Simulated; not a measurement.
U7+, 85 electrons, occupied as [Kr] 4d10 4f14 5s2 5p5 5d10 6s2 6p6 (not the ground configuration). Calculated with a radial shooting solver on a logarithmic mesh with Libxc functionals: scalar-relativistic Kohn-Sham, PBE, spin-polarised, spherical densities, finite nucleus; open shells are filled with parallel spins first (spin-orbit coupling, left out, can overturn this in heavy ions); Fermi nuclear charge, rms radius 5.8571 fm.

Unscreened Slater integrals over Kohn-Sham orbitals (cm^-1). They are taken over the spin-up orbitals.

integral    value
F0(6p,6p)  125260
F2(6p,6p)   69229
F0(6p,6s)  133580
G1(6p,6s)   85698
F0(6p,5d)  149940
F2(6p,5d)   54405
G1(6p,5d)   16207
G3(6p,5d)   15899
F0(6s,6s)  144940
F0(6s,5d)  168670
G2(6s,5d)   29534
F0(5d,5d)  230170
F2(5d,5d)  122480
F4(5d,5d)   83752

The calculation behind this needed 0.37 s (wall time) on one thread (processor not recorded).
